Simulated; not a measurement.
The numbers below are computed, except where a source is named.
Kinetic energies: the exact non-interacting value of the Kohn-Sham orbitals and orbital-free approximations, in hartree. Species: Ne3+ [He] 2s2 2p3; Hf4+ [Xe] 4f14; C4+ [He]. Code: a radial shooting solver on a logarithmic mesh with Libxc functionals. Model: non-relativistic Kohn-Sham, exchange-only B88, spin-polarised, spherical densities, point nucleus. Every spin shell is full or empty, so the densities are truly spherical. Functionals are evaluated on that one density, not self-consistently.

functional,Ne3+,Hf4+,C4+
exact,124.083,14319.2,32.3394
Thomas-Fermi,113.37,13627,29.435
von Weizsacker,93.767,5259.9,32.339
TF + vW,207.14,18887,61.774
TF + vW/9,123.79,14212,33.028
TF + vW/5,132.13,14679,35.902
LC94,124.24,14314,32.881
APBEK,124.33,14318,32.839
Perdew 92,123.81,14213,33.035
Thakkar,124.23,14205,32.955
Pearson,120.64,14187,31.414
LKT,175.36,16687,52.304
PG1,167.22,16166,49.905
DePristo-Kress,123.45,14284,33.054
Ernzerhof,125.44,14244,34.241

Time and hardware: 3 timed runs behind this took 0.07 to 0.29 s of wall time each, on one thread (processor not recorded).
